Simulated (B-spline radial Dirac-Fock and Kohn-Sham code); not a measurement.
## Core-hole lifetimes of Md⁺

System: the Md⁺ ion in the configuration [Rn] 5f13 7s1.

Calculated with a radial atomic solver, using one-electron (LDA, Dirac) transition rates at Dirac-Fock energies.

Partial widths are in eV. Coster-Kronig decay leaves a hole in the same principal shell; its rates are the weakest part of the model, often 1.5 to 2.5 times too large and more for N holes. Holes without an open Auger channel, or with an unreliable SCF state, are not listed.

| hole | radiative | Auger | Coster-Kronig | total | fluorescence yield | lifetime (fs) |
| --- | --- | --- | --- | --- | --- | --- |
| K (1s) | 132 | 2.47 | 0 | 134 | 0.982 | 0.00491 |
| L1 (2s) | 4.00 | 2.38 | 11.3 | 17.7 | 0.226 | 0.0373 |
| L2 (2p1/2) | 6.75 | 3.16 | 2.64 | 12.6 | 0.538 | 0.0524 |
| L3 (2p3/2) | 5.53 | 5.10 | 0 | 10.6 | 0.520 | 0.0619 |
| M1 (3s) | 0.209 | 1.88 | 18.5 | 20.6 | 0.0102 | 0.0320 |
| M2 (3p1/2) | 0.217 | 1.97 | 14.7 | 16.9 | 0.0129 | 0.0390 |
| M3 (3p3/2) | 0.245 | 2.99 | 9.11 | 12.4 | 0.0199 | 0.0533 |
| M4 (3d3/2) | 0.342 | 4.16 | 0.492 | 4.99 | 0.0686 | 0.132 |
| M5 (3d5/2) | 0.312 | 4.50 | 0 | 4.81 | 0.0648 | 0.137 |
| N1 (4s) | 0.0147 | 0.630 | 15.5 | 16.2 | 0.000908 | 0.0407 |
| N2 (4p1/2) | 0.0174 | 0.672 | 11.9 | 12.5 | 0.00139 | 0.0525 |
| N3 (4p3/2) | 0.0115 | 0.781 | 8.73 | 9.52 | 0.00121 | 0.0691 |
| N4 (4d3/2) | 0.00824 | 0.931 | 5.37 | 6.31 | 0.00131 | 0.104 |
| N5 (4d5/2) | 0.00640 | 1.07 | 5.86 | 6.93 | 0.000923 | 0.0949 |
